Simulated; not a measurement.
Geometry (Å), basis cc-pVTZ:
```xyz
7

C      1.89810    -0.00696    -0.13376
C      0.71704    -0.18850     0.06094
C     -0.77587    -0.34474     0.26312
O     -1.51511     0.61783    -0.26042
H      2.92521     0.18217    -0.32182
H     -0.86507    -0.48866     1.38731
H     -0.97489    -1.39499    -0.12398
```

Output of a run of the program:

```
Functional definition: PBE
integrals: 0.18 GiB planned
943 factors; integrals over basis functions are off by at most 8.8e-4 eV
mean field: 0.73 GiB planned
mean field evaluation 1: about -5195.3014 eV, gradient 4.5e1 eV
mean field evaluation 2: about -5195.3015 eV, gradient 4.5e1 eV
mean field evaluation 4: about -5198.0231 eV, gradient 3.1e1 eV
mean field evaluation 8: about -5199.8833 eV, gradient 2.7e-1 eV
mean field evaluation 16: about -5199.8830 eV, gradient 1.4e-4 eV
mean field -5199.88295926 eV, -191.0921741456 hartree, gradient 4.4e-6 eV, S^2 0.000000; 0 other end points of the search recorded, 0 dependent functions left out
4 core orbitals not correlated
reference -5173.25687500 eV, -190.1136835968 hartree; 11, 11 occupied and 147, 147 virtual orbitals, 943 factors
Total energy: -5204.25839394 eV, -191.2529684043 hartree
```

Task: Write an input that produces this run.

Result: Several could match; the one computed here: 
Input:
```yaml
crystal:
  periodic: [false, false, false]
  atoms:
    - {symbol: C, position_ang: [1.89810304, -0.00695638, -0.13375735]}
    - {symbol: C, position_ang: [0.71704237, -0.18849680, 0.06093693]}
    - {symbol: C, position_ang: [-0.77587317, -0.34474074, 0.26312233]}
    - {symbol: O, position_ang: [-1.51511058, 0.61783038, -0.26041654]}
    - {symbol: H, position_ang: [2.92521377, 0.18217212, -0.32181517]}
    - {symbol: H, position_ang: [-0.86507089, -0.48866269, 1.38731378]}
    - {symbol: H, position_ang: [-0.97489164, -1.39498896, -0.12397777]}
basis:
  gaussian:
    orbitals: cc-pVTZ
hamiltonian:
  xc: pbe
total_charge: -1
magnetization: {spin_polarized: false}
correlation: {method: rpa, electrons: outside_noble_gas}
```
